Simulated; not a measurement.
All-electron atom: the copernicium ion Cn6+ in [Rn] 5f(5/2: 6, 7/2: 7) 6d(3/2: 4, 5/2: 3) (not the ground configuration).

All-electron calculation, Dirac Kohn-Sham, PBE, spin-unpolarised, spherical densities, finite nucleus; Fermi nuclear charge, rms radius 6.07 fm (estimated from 0.836 A^(1/3) + 0.57 fm). Program: a radial shooting solver on a logarithmic mesh with Libxc functionals.

Energy parts (eV):
| part | energy |
|---|---|
| total | -1288311.80 |
| kinetic | 1838570.72 |
| electron-nucleus | -3558447.53 |
| Hartree | 450607.99 |
| exchange-correlation | -19042.98 |

Orbitals (lengths in bohr, moments of r in powers of bohr; r(max) is where P^2 peaks):
| orbital | occ. | eigenvalue (eV) | r(max) | small-component weight |
|---|---|---|---|---|
| 1s1/2 | 2 | -191423.4 | 0.005281 | 2.06e-01 |
| 2s1/2 | 2 | -38951.72 | 0.03464 | 5.08e-02 |
| 2p1/2 | 2 | -37991.16 | 0.02255 | 5.16e-02 |
| 2p3/2 | 4 | -27150.80 | 0.03458 | 3.89e-02 |
| 3s1/2 | 2 | -10491.39 | 0.09979 | 1.79e-02 |
| 3p1/2 | 2 | -10010.93 | 0.09065 | 1.80e-02 |
| 3p3/2 | 4 | -7391.722 | 0.1139 | 1.42e-02 |
| 3d3/2 | 4 | -6627.713 | 0.08610 | 1.41e-02 |
| 3d5/2 | 6 | -6180.073 | 0.09179 | 1.33e-02 |
| 4s1/2 | 2 | -3052.073 | 0.2211 | 6.96e-03 |
| 4p1/2 | 2 | -2815.031 | 0.2152 | 6.89e-03 |
| 4p3/2 | 4 | -2069.313 | 0.2577 | 5.44e-03 |
| 4d3/2 | 4 | -1698.110 | 0.2437 | 5.21e-03 |
| 4d5/2 | 6 | -1577.619 | 0.2547 | 4.91e-03 |
| 4f5/2 | 6 | -1090.605 | 0.2082 | 4.55e-03 |
| 4f7/2 | 8 | -1055.172 | 0.2128 | 4.43e-03 |
| 5s1/2 | 2 | -850.7964 | 0.4406 | 2.63e-03 |
| 5p1/2 | 2 | -744.5070 | 0.4442 | 2.53e-03 |
| 5p3/2 | 4 | -530.8241 | 0.5240 | 1.94e-03 |
| 5d3/2 | 4 | -375.1293 | 0.5413 | 1.71e-03 |
| 5d5/2 | 6 | -344.7089 | 0.5636 | 1.59e-03 |
| 6s1/2 | 2 | -217.3090 | 0.8697 | 8.02e-04 |
| 6p1/2 | 2 | -178.3835 | 0.9108 | 7.13e-04 |
| 5f5/2 | 6 | -160.8227 | 0.6049 | 1.17e-03 |
| 5f7/2 | 7 | -154.3148 | 0.6170 | 1.12e-03 |
| 6p3/2 | 4 | -131.5202 | 1.095 | 4.96e-04 |
| 6d3/2 | 4 | -84.3682 | 1.270 | 3.40e-04 |
| 6d5/2 | 3 | -79.6818 | 1.331 | 3.10e-04 |

The highest occupied level is 6d5/2 at -79.682 eV. The density falls to 0.001 e/bohr^3 at r = 3.05 bohr. The electron density at the nucleus is 3.499e+07 e/bohr^3.

Timing: the calculation behind this took 0.17 s (wall time) on one thread (processor not recorded).
